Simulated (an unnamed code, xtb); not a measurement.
**CHClSiSn: which of two structures lies lower**

We compare X, a singlet given by its coordinates, with Y, a singlet given by its coordinates. Both are isolated molecules in the gas phase, relaxed with PBE-D3(BJ)/def2-SVP.

X (Å):

```xyz
5

C     0.1000   -0.2232   -0.6466
Cl    0.0322   -1.0666    2.6839
Si   -0.4726   -1.2370    0.6574
Sn   -1.2079   -1.6075   -1.7501
H     0.7201    0.6274   -0.9748
```

Close contacts (Å): C1–Si3 1.75, C1–Sn4 2.20, Cl2–Si3 2.10, Si3–Sn4 2.54, C1–H5 1.10.

Y (Å):

```yaml
atoms:
  - { symbol: C, position_ang: [1.3443, 0.4147, 1.1122] }
  - { symbol: Cl, position_ang: [-0.8910, -1.6538, 0.6796] }
  - { symbol: Si, position_ang: [0.6919, -0.1644, -0.4509] }
  - { symbol: Sn, position_ang: [0.8752, -1.0227, 2.5630] }
  - { symbol: H, position_ang: [2.1662, 1.1500, 1.2050] }
```

Close contacts (Å): C1–Si3 1.79, C1–Sn4 2.10, Cl2–Si3 2.45, Cl2–Sn4 2.66, Si3–Sn4 3.14, C1–H5 1.11.

Energies in hartree; the thermal terms are from PBE-D3(BJ)/def2-SVP harmonic frequencies (ideal gas, rigid rotor, one conformer each, 298.15 K, 1 atm) and include the zero-point energy:

|  | X | Y |
| --- | --- | --- |
| E, CCSD(T)/def2-TZVP | −1001.059475 | −1001.062302 |
| zero-point energy | 0.016036 | 0.015332 |
| H(298 K) − E | 0.022414 | 0.021884 |
| G(298 K) − E | −0.015564 | −0.016384 |

Work out ΔE, ΔE₀, ΔH and ΔG for X → Y in kJ/mol (1 Eh = 2625.50 kJ/mol) and the equilibrium ratio [Y]/[X].

1. ΔE = −1001.062302 − (−1001.059475) = −0.002827 Eh = −7.42 kJ/mol.
2. ΔE₀ = ΔE + ΔZPE = −0.002827 + (−0.000704) Eh = −9.27 kJ/mol.
3. ΔH = ΔE + (−0.000530) Eh = −8.81 kJ/mol.
4. ΔG = ΔE + (−0.000820) Eh = −9.58 kJ/mol, so ΔS = (ΔH − ΔG)/T = +2.6 J/(mol K).
5. kT = 0.9442 mEh, so K = [Y]/[X] = exp(−ΔG/kT) = exp(+3.86) ≈ 48.

Structure Y is favoured at this temperature. An error of 4 kJ/mol in ΔG would change K by a factor of 5. Mirror images and further conformers aren't counted.

Other levels gave ΔE = −14.7 (PBE-D3(BJ)/def2-SVP); −24.4 (HF/def2-TZVP); +0.3 (MP2/def2-TZVP) kJ/mol. The correlated steps freeze 15 core orbitals; the filled d shell of Sn is correlated, in a basis made for valence electrons. Atoms past krypton carry core potentials in the def2 sets, without spin–orbit terms. Programs: unnamed code.
